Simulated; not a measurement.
AlMe2(NH2) (C₂H₈AlN). Total charge 0; singlet. Geometry PBE-D4/def2-SVP.

```xyz
12

Al   -0.085    0.124    0.106
C     0.485   -1.573    0.925
H     0.210   -1.655    1.997
H     1.587   -1.702    0.853
H     0.037   -2.444    0.398
C     0.210    0.556   -1.793
H    -0.150    1.568   -2.072
H    -0.304   -0.175   -2.454
H     1.290    0.503   -2.053
N    -0.911    1.334    1.137
H    -1.122    1.217    2.131
H    -1.247    2.247    0.824
```

LC-ωPBE has ω = 0.4 bohr⁻¹.

(1) Estimate the orbital energies around the gap (eV) with BLYP-D4/def2-TZVP, PBE0-D4/def2-SVP, PBE0-D4/def2-TZVP, r2SCAN0-D4/def2-TZVP, LC-ωPBE/def2-TZVP.

Results:

(1) 
```csv
orbital,BLYP-D4/def2-TZVP,PBE0-D4/def2-SVP,PBE0-D4/def2-TZVP,r2SCAN0-D4/def2-TZVP,LC-ωPBE/def2-TZVP
HOMO−13,-67.95,-72.76,-72.58,-73.95,-73.76
HOMO−12,-67.92,-72.73,-72.56,-73.92,-73.73
HOMO−11,-19.82,-22.22,-22.62,-23.33,-25.73
HOMO−10,-16.19,-18.43,-18.70,-19.27,-22.13
HOMO−9,-15.98,-18.20,-18.47,-19.04,-21.85
HOMO−8,-11.14,-12.74,-12.86,-13.12,-15.83
HOMO−7,-9.90,-11.54,-11.64,-11.87,-14.72
HOMO−6,-9.20,-10.71,-10.81,-11.05,-13.80
HOMO−5,-9.16,-10.66,-10.76,-11.00,-13.73
HOMO−4,-8.97,-10.45,-10.56,-10.79,-13.48
HOMO−3,-8.96,-10.45,-10.55,-10.79,-13.48
HOMO−2,-7.29,-8.69,-8.79,-8.98,-11.64
HOMO−1,-6.17,-7.50,-7.57,-7.75,-10.34
HOMO,-5.65,-6.96,-7.14,-7.34,-10.05
LUMO,-0.45,0.52,0.30,0.56,2.28
LUMO+1,-0.34,0.71,0.34,0.65,2.36
LUMO+2,0.71,2.25,1.50,1.98,3.47
LUMO+3,1.00,2.59,1.74,2.25,3.62
LUMO+4,1.66,3.28,2.46,2.90,4.55
LUMO+5,2.01,3.69,2.93,3.51,5.00
```

Wall time of the runs with 12 atoms in the input: PBE0-D4/def2-SVP single point, 0.81 s; LC-wPBE/def2-TZVP single point, 1.5 s; PBE0-D4/def2-TZVP single point, 1.6 s; BLYP-D4/def2-TZVP single point, 1.7 s; r2SCAN0-D4/def2-TZVP single point, 2.8 s. They ran on 4 threads of Arm Neoverse V2. Each time covers all that its run computed. The hosts were shared, so the times are rough. The program was a development build.
